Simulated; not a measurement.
The numbers below are computed, except where a source is named.
Sc4+, configuration [Ne] 3s2 3p5.

Level of theory: scalar-relativistic Kohn-Sham, SCAN, spin-polarised, spherical densities, finite nucleus; open shells are filled with parallel spins first; meta-GGA in the generalised Kohn-Sham scheme; Fermi nuclear charge, rms radius 3.5459 fm (a radial shooting solver on a logarithmic mesh with Libxc functionals).

Energy parts (eV):
total: -20681.104
kinetic: 20842.409
electron-nucleus: -48206.004
Hartree: 7707.484
exchange-correlation: -1024.993

Orbitals (lengths in bohr, moments of r in powers of bohr; <r^-3> diverges for s and p1/2; r(max) is where P^2 peaks; r(90%) holds 90 % of the orbital's charge):
orbital  occ.  eigenvalue (eV)  <r^-3>   r(max)  r(90%)     <r^2>
1s up       1        -4473.613       -  0.04782   0.130  0.007183
1s down     1        -4473.101       -  0.04781   0.130  0.007181
2s up       1        -537.9232       -   0.2829   0.532    0.1385
2s down     1        -537.6626       -   0.2830   0.531    0.1384
2p up       3        -449.6793   224.7   0.2322   0.505    0.1162
2p down     3        -449.1548   224.4   0.2324   0.505    0.1162
3s up       1        -108.4575       -   0.9094    1.53     1.217
3s down     1        -106.3669       -   0.9111    1.54     1.228
3p up       3         -85.0597   28.15   0.9394    1.64     1.370
3p down     2         -83.0367   27.87   0.9414    1.65     1.387

The highest occupied level is 3p down at -83.037 eV. The spin density at the nucleus is 0.3364 e/bohr^3 (1s -0.4487, 2s 0.3457, 3s 0.4394).

Empty levels of this run are not shown, since the potential may be unsettled where no density lies.

Timing: the calculation behind this needed 0.17 s of wall time on one thread of Arm Neoverse V2. The host was shared with other jobs, which can slow a run.
